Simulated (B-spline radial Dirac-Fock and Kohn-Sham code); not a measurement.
## Neutral moscovium: differential elastic cross section for positrons at 43.3 keV

Calculated with a radial B-spline solver, using relativistic (Dirac) partial waves in the static field of the Dirac-Fock atom, without polarisation or absorption potentials.

Input of the calculation (task.json; shells as n, l, electrons):

```json
{"items": [{
  "Z": 115,
  "q": 0,
  "cfg": [[1, 0, 2], [2, 0, 2], [2, 1, 6], [3, 0, 2], [3, 1, 6], [3, 2, 10], [4, 0, 2], [4, 1, 6], [4, 2, 10], [4, 3, 14], [5, 0, 2], [5, 1, 6], [5, 2, 10], [5, 3, 14], [6, 0, 2], [6, 1, 6], [6, 2, 10], [7, 0, 2], [7, 1, 3]],
  "A": 290,
  "rrms": 6.1036,
  "do": "elastic",
  "energies": [[43300.0, 1]],
  "theta": [0, 1, 2, 3, 5, 7, 10, 15, 20, 25, 30, 40, 50, 60, 70, 80, 90, 100, 110, 120, 130, 140, 150, 160, 170, 180]
}]}
```

Run with: `python xray2_run.py task.json out`

```
θ (°)  dσ/dΩ (a₀²/sr)  Sherman function
    0             821             0.000
    1             339             0.000
    2             103             0.000
    3            38.3             0.000
    5            8.78             0.000
    7            3.12             0.000
   10            1.03             0.001
   15           0.284             0.001
   20           0.109             0.001
   25          0.0525             0.002
   30          0.0288             0.002
   40          0.0109             0.003
   50         0.00510             0.004
   60         0.00275             0.005
   70         0.00165             0.006
   80         0.00108             0.006
   90        0.000751             0.006
  100        0.000554             0.006
  110        0.000429             0.006
  120        0.000346             0.005
  130        0.000290             0.005
  140        0.000253             0.004
  150        0.000227             0.003
  160        0.000210             0.002
  170        0.000201             0.001
  180        0.000198             0.000
```

The total elastic cross section is 1.94 a₀², the first transport cross section 0.0192 a₀² and the second, weighted with (3/2) sin²θ, 0.0443 a₀². The mean deflection is ⟨1 − cos θ⟩ = 0.00990, and 0.13 % of the collisions scatter beyond 90°.
